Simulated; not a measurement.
Results of a calculation; reference values are marked as such.
All-electron atom: Cd34+ in [Ne] 3s2 3p2.

Code: a radial shooting solver on a logarithmic mesh with Libxc functionals. Model: Dirac Kohn-Sham, PBE, spin-unpolarised, spherical densities, point nucleus; open shells fill j = l - 1/2 first.

Energy parts (hartree):
| part | energy |
|---|---|
| total | -4665.17769 |
| kinetic | 4935.36718 |
| electron-nucleus | -10170.34298 |
| Hartree | 662.28983 |
| exchange-correlation | -92.49173 |

Orbitals (lengths in bohr, moments of r in powers of bohr; r(90%) holds 90 % of the orbital's charge):
orbital  occ.  eigenvalue (hartree)      <r^4>  r(90%)
1s1/2       2             -1045.193  4.056e-06  0.0545
2s1/2       2             -212.4620  0.0006625   0.200
2p1/2       2             -203.3078  0.0004250   0.179
2p3/2       4             -196.0303  0.0004894   0.185
3s1/2       2             -82.63669    0.01903   0.460
3p1/2       2             -79.38952    0.01682   0.447
3p3/2       0             -77.60316    0.01840   0.457

The highest occupied level is 3p1/2 at -2160.3 eV. The density falls to 0.001 e/bohr^3 at r = 0.85 bohr. For comparison, the ionisation energy in NIST's Atomic Spectra Database is 2195 eV (semi-empirical). In exact Kohn-Sham theory the highest level is minus the ionisation energy, but local and semilocal functionals leave it too shallow, through self-interaction and a potential that decays too fast; potentials with the right tail come closer. Summed over all electrons, <r^2> = 0.5737 bohr^2, which gives a Langevin (diamagnetic) susceptibility term of -0.454 x 10^-6 cm^3/mol.

Beside tabulated values, note that spin-unpolarised runs miss the spin-polarisation part of the exchange energy of open shells.

Timing: the calculation behind this took 0.05 s of wall time on one thread (processor not recorded).
